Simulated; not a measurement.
Program: an electronic-structure code.

The input (input.yaml):

```yaml
crystal:
  periodic: [false, false, false]
  atoms:
    - { symbol: Si, position_ang: [0.02723, 0.950384, 0.042753] }
    - { symbol: "N", position_ang: [0.145603, -0.724676, 0.258322] }
    - { symbol: C, position_ang: [-0.947983, -1.670418, 0.2619] }
    - { symbol: "N", position_ang: [1.469485, 1.571459, -0.592273] }
    - { symbol: H, position_ang: [1.888253, 1.195581, -1.432788] }
    - { symbol: F, position_ang: [-0.255019, 1.83756, 1.368024] }
    - { symbol: F, position_ang: [-1.315043, 1.172935, -0.837891] }
    - { symbol: H, position_ang: [1.028176, -1.087218, 0.599219] }
    - { symbol: H, position_ang: [-1.221606, -2.015612, 1.274876] }
    - { symbol: H, position_ang: [-0.720694, -2.560916, -0.348011] }
    - { symbol: H, position_ang: [-1.838866, -1.20039, -0.176844] }
    - { symbol: H, position_ang: [1.740565, 2.531313, -0.417285] }
basis:
  gaussian: { orbitals: def2-SVP }
hamiltonian:
  xc: pbe0
  dispersion: d4
neb:
  order_check: false
  images: 7
  f_tol: 0.05
  max_iterations: 3
  final_atoms:
    - { symbol: H, position_ang: [1.07776765, 2.59787647, -1.4334442] }
    - { symbol: H, position_ang: [-0.89918509, -1.14719524, -1.22159204] }
    - { symbol: H, position_ang: [-0.33186798, -2.50266428, -0.19320361] }
    - { symbol: H, position_ang: [-1.54157397, -1.32269787, 0.42814801] }
    - { symbol: H, position_ang: [0.73742276, -0.84896169, 1.22798667] }
    - { symbol: F, position_ang: [-1.5444503, 1.25187392, 0.3558142] }
    - { symbol: F, position_ang: [0.45020418, 1.58311996, 1.82576021] }
    - { symbol: H, position_ang: [1.23210345, -0.58326594, -0.3339336] }
    - { symbol: "N", position_ang: [0.96642754, 1.68536125, -1.01236979] }
    - { symbol: C, position_ang: [-0.65060924, -1.45109882, -0.1971895] }
    - { symbol: "N", position_ang: [0.42085991, -0.57245253, 0.2958006] }
    - { symbol: Si, position_ang: [0.08300208, 1.31010678, 0.25822505] }
  initial_path: idpp
```

Run as:

```bash
$ dft run input.yaml --threads 2 --pin off --max-ram 3072MiB --backend cpu --events-out ev --progress --plain --runs-dir out
```

Does this input run?

The program refused the input.

```
Error: 8 input errors — fix all and re-run
  1. invalid value for `neb.final_atoms`: atom 0 is H but atom 0 of crystal.atoms is Si — the final endpoint must list the same atoms in the same order
  2. invalid value for `neb.final_atoms`: atom 1 is H but atom 1 of crystal.atoms is N — the final endpoint must list the same atoms in the same order
  3. invalid value for `neb.final_atoms`: atom 2 is H but atom 2 of crystal.atoms is C — the final endpoint must list the same atoms in the same order
  4. invalid value for `neb.final_atoms`: atom 3 is H but atom 3 of crystal.atoms is N — the final endpoint must list the same atoms in the same order
  5. invalid value for `neb.final_atoms`: atom 8 is N but atom 8 of crystal.atoms is H — the final endpoint must list the same atoms in the same order
  6. invalid value for `neb.final_atoms`: atom 9 is C but atom 9 of crystal.atoms is H — the final endpoint must list the same atoms in the same order
  7. invalid value for `neb.final_atoms`: atom 10 is N but atom 10 of crystal.atoms is H — the final endpoint must list the same atoms in the same order
  8. invalid value for `neb.final_atoms`: atom 11 is Si but atom 11 of crystal.atoms is H — the final endpoint must list the same atoms in the same order
```

Run time: the PBE0-D4/def2-SVP path search behind this (12 atoms in its input) lasted 0.02 s of wall time on 2 threads of Intel Xeon 6975P-C (Granite Rapids). The host was shared, and the program was a development build.
